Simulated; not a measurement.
The same ligand exchange along the group B, Al, Ga, In.

Computed with an electronic-structure code on PBE0-D4/def2-TZVP structures; ΔE is electronic, products minus reactants. CCSD(T)/CBS is the MP2 limit (def2-TZVPP, def2-QZVPP) plus CCSD(T) − MP2 in def2-TZVPP, frozen cores. This one scheme is used for every species. DFT in def2-TZVPP. Elements past krypton have def2 core potentials. For Ga, In, Se outer-core shells are correlated without core-valence functions, which leaves a few kJ/mol of doubt a bond. Scalar relativity is left out up to krypton. Each species was taken in one conformer, which may not be the lowest.

| reaction | CCSD(T)/CBS(def2) (eV) |
| --- | --- |
| `ClB(Cl)[SeH]` + `N=C=O` → `O=C=NB(Cl)Cl` + H₂Se | -0.31 |
| `[Cl][Al]([Cl])[SeH]` + `N=C=O` → `O=C=[N][Al]([Cl])[Cl]` + H₂Se | ? |
| `[Cl][Ga]([Cl])[SeH]` + `N=C=O` → `O=C=[N][Ga]([Cl])[Cl]` + H₂Se | 0.35 |
| `[Cl][In]([Cl])[SeH]` + `N=C=O` → `O=C=[N][In]([Cl])[Cl]` + H₂Se | 0.62 |

Question: Fill in the missing values. (Best estimate.)

Answer: Computed: `[Cl][Al]([Cl])[SeH]` + `N=C=O` → `O=C=[N][Al]([Cl])[Cl]` + H₂Se: -0.17 eV.

Largest T1 diagnostic: 0.018, for `N=C=O`.

Wall times of runs on species here (3 to 6 atoms): PBE0-D4/def2-TZVPP single point (10 runs), 0.56 to 4.7 s each; PBE0-D4/def2-TZVP vibrational analysis (10 runs), 4.5 s to 2 min each. They ran on 2 to 4 threads of various AMD EPYC and Arm Neoverse processors (where recorded). Some hosts were shared with other jobs. The program was a development build.
